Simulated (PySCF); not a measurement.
Isomers of C2H7FOSi3, one GFN2-xTB conformer each. Single-point energies are computed at PBE0/pcSseg-1 (PySCF, gas phase, no added dispersion term), electronic only.

```tsv
SMILES	GFN2-xTB relative energy (kcal/mol)
C#C[SiH2]O[SiH2][SiH2]F	0.0
C=C(F)[SiH]1[SiH2]O[SiH2]1	50.6
O=C1[SiH2][SiH2][SiH2][C@H]1F	94.9
```

Conformers: `[CH:1]#[C:2][SiH2:3][O:4][SiH2:5][SiH2:6][F:7]` with C2–Si3–O4–Si5 -20°, Si3–O4–Si5–Si6 -32°, O4–Si5–Si6–F7 -168°; `[CH2:1]=[C:2]([F:3])[SiH:4]1[SiH2:5][O:6][SiH2:7]1` with C1–C2–Si4–Si5 137°; `[O:1]=[C:2]1[SiH2:3][SiH2:4][SiH2:5][C@H:6]1[F:7]` with O1–C2–Si3–Si4 -115°, C2–Si3–Si4–Si5 -12°, Si3–Si4–Si5–C6 -16°, Si4–Si5–C6–F7 -67°.

**Question.** What does PBE0/pcSseg-1 give for the same structures?

**Answer.** 
```json
{"SMILES": "C#C[SiH2]O[SiH2][SiH2]F", "PBE0/pcSseg-1 E (Eh)": "-1123.32269", "PBE0/pcSseg-1 (kcal/mol)": "0.0", "GFN2-xTB (kcal/mol)": "0.0", "point group": "C1"}
{"SMILES": "C=C(F)[SiH]1[SiH2]O[SiH2]1", "PBE0/pcSseg-1 E (Eh)": "-1123.29477", "PBE0/pcSseg-1 (kcal/mol)": "17.5", "GFN2-xTB (kcal/mol)": "50.6", "point group": "Cs"}
{"SMILES": "O=C1[SiH2][SiH2][SiH2][C@H]1F", "PBE0/pcSseg-1 E (Eh)": "-1123.24508", "PBE0/pcSseg-1 (kcal/mol)": "48.7", "GFN2-xTB (kcal/mol)": "94.9", "point group": "C1"}
```

Both levels put the same isomer lowest; measured from each level's own lowest isomer, the values differ by up to 46.2 kcal/mol (O=C1[SiH2][SiH2][SiH2][C@H]1F: 94.9 against 48.7). As drawn, the lowest has a C≡C bond, an Si–O bond and an Si–F bond, which the highest lacks; the highest has a C=O bond, which the lowest lacks.

**Question.** Which frontier levels, dipoles and rotational constants go with these structures?

**Answer.** 
| SMILES | HOMO (eV, PBE0/pcSseg-1) | LUMO (eV) | dipole (D) | A, B, C (MHz) |
| --- | --- | --- | --- | --- |
| C#C[SiH2]O[SiH2][SiH2]F | -8.20 | -1.30 | 2.02 | 2298, 726.3, 592.7 |
| C=C(F)[SiH]1[SiH2]O[SiH2]1 | -7.43 | -1.14 | 2.36 | 2486, 936.9, 848.8 |
| O=C1[SiH2][SiH2][SiH2][C@H]1F | -6.93 | -1.77 | 2.08 | 1615, 1514, 1133 |

**Question.** As an exercise, what shares would exp(−E/RT) give at 2000 K from these electronic energies alone (no entropy, no degeneracies)?

**Answer.** RT = 3.974 kcal/mol: C#C[SiH2]O[SiH2][SiH2]F 98.8 %, C=C(F)[SiH]1[SiH2]O[SiH2]1 1.2 %, O=C1[SiH2][SiH2][SiH2][C@H]1F under 0.1 %.

Time and hardware: 3 timed runs behind this (PBE0/pcSseg-1 NMR shielding; inputs of 14 atoms) needed 23 to 57 s of wall time each, on one thread of Arm Neoverse N1 or Arm Neoverse V1. The hosts were shared, so the times are rough.
